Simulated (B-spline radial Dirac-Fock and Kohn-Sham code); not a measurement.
**Scattering functions of Cf⁶⁷⁺**

System: californium as Cf⁶⁷⁺, 1s2 2s2 2p6 3s2 3p6 3d10 4s2 4p1.

Level of theory: Dirac-Fock densities; a radial atomic solver. f₀ is the Fourier transform of the spherical electron density, S the Waller-Hartree incoherent function, and s = sin θ/λ. The electron scattering factor follows from the Mott-Bethe formula f_e = 0.023934 Å⁻¹·(Z − f₀)/s².

```
s (Å⁻¹)      f₀       S  f_e (Å)
      0  31.000   0.000        –
   0.05  30.989   0.012  641.538
    0.1  30.955   0.049  160.465
   0.15  30.900   0.110   71.377
    0.2  30.822   0.195   40.196
   0.25  30.723   0.302   25.763
    0.3  30.603   0.432   17.923
   0.35  30.462   0.583   13.196
    0.4  30.300   0.753   10.127
   0.45  30.119   0.942    8.023
    0.5  29.920   1.148    6.518
    0.6  29.467   1.604    4.556
    0.7  28.948   2.111    3.373
    0.8  28.371   2.655    2.604
    0.9  27.743   3.225    2.076
      1  27.072   3.811    1.698
    1.1  26.367   4.404    1.417
    1.2  25.634   4.997    1.203
    1.4  24.119   6.165    0.902
    1.6  22.579   7.291    0.705
    1.8  21.058   8.370    0.568
      2  19.586   9.405    0.469
    2.5  16.241  11.808    0.313
      3  13.439  13.942    0.225
    3.5  11.157  15.805    0.170
      4   9.345  17.444    0.133
      5   6.913  20.217    0.087
      6   5.617  22.391    0.061
```

f₀ starts at the number of electrons, 31, and has fallen to half at s ≈ 2.63 Å⁻¹. The sum of ⟨r²⟩ over the electrons is 0.6063 bohr². For an ion f_e diverges as s goes to zero, because of the net charge.

Values without a named source are computed, but for edge energies of neutral atoms, which are taken from tables.
